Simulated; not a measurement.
Process, species as SMILES: CCOC=O → [CH3] (CH3) + [CH2]OC=O (the C-C bond at the site shown breaks; other sites are not compared here)
Each molecule is optimised on its own at B3LYP-D3(BJ)/def2-TZVP, one conformer each, not searched for the lowest.

Property: bond dissociation energy (electronic energy difference), in kJ/mol. Cores are frozen in the correlated levels unless marked. UHF or UKS for open shells. No spin-orbit coupling. Non-relativistic. CBS marks a two-point X^-3 extrapolation of the correlation energy; Hartree-Fock from the larger set. The bracket is a focal-point correction in the basis named.

| level | program | bond dissociation energy (kJ/mol) |
|---|---|---|
| RI-HF/aug-cc-pVTZ | unnamed code | 285.4 |
| revPBE-D4/def2-TZVPD | unnamed code + dftd4 | 383.7 |
| PBE0/STO-3G | unnamed code | 487.5 |
| B2GP-PLYP/def2-TZVPD | unnamed code | 395.1 |

**Question.** Predict the RI-MP2/CBS(cc-pVTZ,cc-pVQZ)+[CCSD(T)-MP2]/cc-pVTZ result.

**Answer.** 410.2 kJ/mol
